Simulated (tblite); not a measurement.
Compound: C7H6FO2 (doublet state).
Z-matrix (Å and degrees, GFN2-xTB geometry), rows numbered from 1:
```
C 
C   1  1.4646
F   2  1.3365  1  117.22
C   2  1.4472  1  122.58  3  -163.05
C   4  1.5758  2   98.27  1    78.17
O   5  1.2136  4  123.65  2   -67.11
C   5  1.4384  4  104.98  2   111.02
C   7  1.3569  5  112.99  4     4.59
C   8  1.4516  7  111.64  5    -1.52
O   9  1.2074  4  124.47  2    78.21
H   1  1.0893  2  111.71  3  -134.06
H   1  1.0863  2  111.30  3   -10.50
H   1  1.1042  2  107.07  3   109.41
H   4  1.0883  2  112.91  1   -39.78
H   7  1.0766  5  120.78  4   178.63
H   8  1.0749  7  126.13  5   177.00
```

Computed with GFN2-xTB (tblite): harmonic, unscaled wavenumbers at the GFN2-xTB geometry, gas phase. Errors from tens to a few hundred cm⁻¹ against measured bands are possible. One conformer, not necessarily the lowest. Open shells enter through the occupations alone, without spin polarisation, and single modes of such species can be off by tens of per cent.

Harmonic wavenumbers (cm⁻¹): 60.4, 92.0, 129.6, 155.5, 218.9, 271.8, 292.7, 373.2, 405.4, 429.0, 499.6, 528.6, 600.5, 664.1, 694.2, 793.2, 810.2, 847.3, 861.6, 897.9, 967.9, 981.5, 995.2, 1057.8, 1086.5, 1108.4, 1134.9, 1271.1, 1288.2, 1347.4, 1379.9, 1410.4, 1439.6, 1514.6, 1717.6, 1741.3, 2828.4, 3000.1, 3008.9, 3063.2, 3120.0, 3144.3.

A = 1851, B = 1414, C = 999.6 MHz; mass 141.035 u (most abundant isotopes); point group C1, symmetry number 1; spin multiplicity 2.

Problem. What is the zero-point energy?

Solution. ½Σν̃ = 24116 cm⁻¹ = 68.95 kcal/mol.

Problem. Entropy at 500 K, 1 bar (ideal gas, RRHO, classical rotation)?

Solution. Translation 43.34, rotation 30.74, vibration 44.42, spin (R ln 2) 1.38: S = 119.9 cal/(mol K).

Problem. And Cp and H(500 K) − H(0)?

Solution. Cp = 52.91 cal/(mol K), of which vibrations give 44.96 (their classical limit is 42 R = 83.5); H(500 K) − H(0) = 15.70 kcal/mol without the zero-point energy, 11.73 from vibrations.

Problem. Blend soft modes into free rotors: weight 1/[1 + (100 cm⁻¹/ν̃)⁴] for the oscillator and the rest for a rotor with moment μB/(μ + B), μ = h/(8π²ν), B = 10⁻⁴⁴ kg m². What vibrational entropy results?

Solution. 41.99 cal/(mol K) in place of 44.42, which changes −T·S at 500 K by +1.22 kcal/mol.

Problem. How do the functions run with temperature in this model?

Solution. 
```csv
T (K),S (cal/(mol K)),Cp (cal/(mol K)),H − H(0) (kcal/mol),G − H(0) (kcal/mol),ln q(vib)
50,59.2,12.0,0.47,-2.49,0.31
100,69.2,17.3,1.21,-5.71,1.22
298.15,96.8,36.7,6.56,-22.31,5.75
373.15,105.8,43.4,9.56,-29.91,7.53
750,143.9,65.3,30.62,-77.30,16.27
1000,163.8,72.8,47.95,-115.84,21.55
```

q(vib) and H(0) count from the zero-point level.

Problem. Which modes carry the vibrational entropy at 500 K?

Solution. 60.4 cm⁻¹: 5.47; 92.0 cm⁻¹: 4.63; 129.6 cm⁻¹: 3.96; 155.5 cm⁻¹: 3.60; 218.9 cm⁻¹: 2.94; 271.8 cm⁻¹: 2.53 cal/(mol K); the other 36 give 21.29 together.

Problem. What must be added to the electronic energy to get the Gibbs energy at 500 K and 1 bar?

Solution. ZPE + [H(500 K) − H(0)] − T·S = 68.95 + 15.70 − 59.94 = 24.71 kcal/mol.

Hindered rotation and anharmonicity are outside this model. Other conformers, if any are populated, would add a mixing term that is left out. The structure is chiral; the term R ln 2 for an equal mix with its mirror image is left out.

On an Arm Neoverse V2 with one thread, on a shared host, this took 0.47 s of wall time. The figure is for the frequency step alone.
